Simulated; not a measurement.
A set of 12 reactions (ligand exchange), with CCSD(T)/CBS values in kJ/mol:

```tsv
reaction	ΔE
`[OH][GaH][Si](F)(F)F` + H–F → `[OH][GaH][F]` + `F[SiH](F)F`	-85.3
`F[CH]([SiH3])[AlH][SiH3]` + H₂Se → `[SiH3][SeH]` + `F[CH]([AlH2])[SiH3]`	-51.5
`O[BH][AlH][F]` + `[OH][SnH3]` → `OB[O][SnH3]` + `[F][AlH2]`	-192.8
`[BH2][SnH2][SiH2][SiH3]` + `OCF` → `BOCF` + `[SiH3][SiH2][SnH3]`	-139.5
`O[SiH2]F` + `F[SiH](F)S` → `F[SiH2]S[SiH](F)F` + H₂O	40.4
`[NH2][GeH2][NH][SiH](N)F` + HCl → `[NH2][GeH2][Cl]` + `N[SiH](N)F`	-56.2
`CB(F)[SiH2]O` + `[NH2][AlH2]` → `CB(F)[NH][AlH2]` + `O[SiH3]`	-155.6
`B/C=N\BF` + `BO` → `BOB` + `C=NBF`	-108.2
`CBC(C)Cl` + PH₃ → `CBP` + `CCCl`	-18.8
`O[SiH](O)N[SiH](Cl)Cl` + `O[SiH2]O` → `O[SiH2]O[SiH](O)O` + `N[SiH](Cl)Cl`	-58.4
`[AlH2][CH]1C[SiH2]1` + `N[SiH2]S` → `N[SiH2][S][AlH2]` + `C1C[SiH2]1`	-102.9
`BCBO` + `[NH2][GaH2]` → `OB[NH][GaH2]` + `BC`	-81.8
```

Computed with an electronic-structure code on PBE0-D4/def2-TZVP structures; ΔE is electronic, products minus reactants. CCSD(T)/CBS is the MP2 limit (def2-TZVPP, def2-QZVPP) plus CCSD(T) − MP2 in def2-TZVPP, frozen cores. This one scheme is used for every species. Functionals use def2-TZVPP. B3LYP here is the variant with VWN-RPA as its local correlation; programs differ in this. Elements past krypton have def2 core potentials. For Ga, Ge, Se, Sn outer-core shells are correlated without core-valence functions, which leaves a few kJ/mol of doubt a bond. Scalar relativity is left out up to krypton. Each species was taken in one conformer, which may not be the lowest. Close contacts that the SMILES don't draw, and that count in the energies: Al···F 2.01 Å in `CB(F)[NH][AlH2]`; N···B 1.97 Å in `B/C=N\BF`; Cl···B 2.30 Å in `CBC(C)Cl`; Ga···O 2.21 Å in `OB[NH][GaH2]`.

**Question.** Give the mean, mean absolute and largest difference (level minus CCSD(T)/CBS, kJ/mol) for: r2SCAN-D4, B3LYP-D4, ωB97X-V, r2SCAN, PBE0, B3LYP, HF/def2-TZVPP, MP2/def2-TZVPP, SCS-MP2/def2-TZVPP, CCSD(T)/def2-TZVPP, MP2/def2-QZVPP, SCS-MP2/def2-QZVPP, MP2/CBS(def2), CCSD/CBS(def2). (Estimate.)

**Answer.** The program gave:
```
             level   mean  mean absolute  largest
         r2SCAN-D4   -0.9            3.7      9.6
          B3LYP-D4   -0.6            3.6      9.2
           ωB97X-V   -1.2            3.4     -7.6
            r2SCAN   -1.4            4.2    -11.8
              PBE0    1.6            5.7    -14.5
             B3LYP   -2.3            7.7    -17.7
     HF/def2-TZVPP  -13.7           17.7    -44.9
    MP2/def2-TZVPP   -2.4            5.2    -12.7
SCS-MP2/def2-TZVPP   -3.6            5.5    -18.0
CCSD(T)/def2-TZVPP    0.1            3.3     -7.0
    MP2/def2-QZVPP   -2.6            4.0     -9.8
SCS-MP2/def2-QZVPP   -4.0            5.0    -15.6
     MP2/CBS(def2)   -2.5            3.8    -11.6
    CCSD/CBS(def2)   -1.5            2.2     -7.9
```

The largest T1 diagnostic in the set is 0.016, for `B/C=N\BF` (customary mark 0.02).

CCSD(T)/CBS is a level of theory with its own doubt, and the functionals carry their triple-zeta basis error, so these figures describe this set and don't rank the functionals.

Wall-clock times of runs on species here (2 to 14 atoms): PBE0-D4/def2-TZVPP single point (48 runs), 0.15 to 16 s each on 2 to 4 threads, plus one NVIDIA H100 GPU for 3 of the runs; r2SCAN-D4/def2-TZVPP single point (48 runs), 0.45 to 18 s each on 2 to 4 threads, plus one NVIDIA H100 GPU for 3 of the runs; wB97X-V/def2-TZVPP single point (48 runs), 0.4 to 17 s each on 2 to 4 threads, plus one NVIDIA H100 GPU for 3 of the runs; MP2/def2-QZVPP single point (36 runs), 4.3 to 59 s each on 2 to 4 threads, plus one NVIDIA H100 GPU for 3 of the runs; PBE0-D4/def2-TZVP relaxation (48 runs), 0.65 s to 4.3 min each on 2 to 4 threads, plus one NVIDIA H100 GPU for 3 of the runs; PBE0-D4/def2-TZVP vibrational analysis (41 runs), 0.8 s to 5.5 min each on 2 to 4 threads. They ran on various AMD EPYC, Arm Neoverse and Intel Xeon processors (where recorded). Some hosts and some GPUs were shared, and the program was a development build.
